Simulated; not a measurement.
Results of a calculation; reference values are marked as such.
Rn75+, configuration [Ne] 7f1 (not the ground configuration).

Code: a radial shooting solver on a logarithmic mesh with Libxc functionals. Model: Dirac Kohn-Sham, PBE, spin-unpolarised, spherical densities, finite nucleus; open shells fill j = l - 1/2 first; Fermi nuclear charge, rms radius 5.6915 fm.

Energy parts (eV):
| part | energy |
|---|---|
| total | -424530.43 |
| kinetic | 526952.44 |
| electron-nucleus | -974210.93 |
| Hartree | 27340.09 |
| exchange-correlation | -4612.02 |

Orbitals (lengths in bohr, moments of r in powers of bohr; <r^-3> diverges for s and p1/2; r(90%) holds 90 % of the orbital's charge):
orbital	occ.	eigenvalue (eV)	r(90%)	<1/r>	<r^-3>
1s1/2	2	-105903.5	0.0277	109.3	-
2s1/2	2	-24974.09	0.0968	27.68	-
2p1/2	2	-24424.74	0.0841	27.58	-
2p3/2	4	-21577.46	0.0958	21.43	28780
7f5/2	1	-1615.565	1.21	1.590	35.48
7f7/2	0	-1609.201	1.21	1.578	33.16

The highest occupied level is 7f5/2 at -1615.6 eV. Summed over all electrons, <r^2> = 0.8967 bohr^2, which gives a Langevin (diamagnetic) susceptibility term of -0.71 x 10^-6 cm^3/mol. The density falls to 0.001 e/bohr^3 at r = 1.56 bohr.

Cost: the calculation behind this needed 0.05 s on one thread (processor not recorded).
